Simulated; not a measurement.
Effect of the nuclear size on the seaborgium ion Sg3+, [Rn] 5f14 6d3. All-electron calculation, Dirac Kohn-Sham, LDA (Slater exchange, Perdew-Wang correlation), spin-unpolarised, spherical densities, finite nucleus; open shells fill j = l - 1/2 first; Fermi nuclear charge, rms radius 5.97 fm. Program: a radial shooting solver on a logarithmic mesh with Libxc functionals. The rms radius is varied about that value; shifts are against it.

| rms radius (fm) | total energy shift (eV) | density at nucleus (e/bohr^3) | 1s1/2 shift (meV) | 2s1/2 shift (meV) | 6s1/2 shift (meV) | 6p1/2 shift (meV) | 6d3/2 shift (meV) | 7s1/2 (empty) shift (meV) | 7p1/2 (empty) shift (meV) |
|---|---|---|---|---|---|---|---|---|---|
| 4.9523 | -462 | 2.372e+07 | -170000 | -33600 | -144 | -16.2 | 1.68 | -23.3 | -2.90 |
| 5.4475 | -239 | 2.197e+07 | -87700 | -17400 | -74.4 | -8.38 | 0.868 | -12.0 | -1.50 |
| 5.9666 | 0 | 2.043e+07 | 0.000 | 0.000 | 0.000 | 0.000 | 0.000 | 0.000 | 0.000 |
| 6.1993 | 108 | 1.981e+07 | 39800 | 7870 | 33.8 | 3.82 | -0.395 | 5.47 | 0.684 |
| 7.1898 | 579 | 1.758e+07 | 213000 | 42000 | 180 | 20.5 | -2.11 | 29.1 | 3.67 |

Slopes of the eigenvalues against <r^2> in GHz/fm^2, as finite differences over the two radii next to the reference (eigenvalue slopes, not the field-shift constants of lines): 1s1/2 3520000, 2s1/2 697000, 6s1/2 2990, 6p1/2 337, 6d3/2 -34.9, 7s1/2 (empty) 484, 7p1/2 (empty) 60.4.

Time and hardware: 5 timed runs behind this took 0.2 s of wall time each, on one thread (processor not recorded).
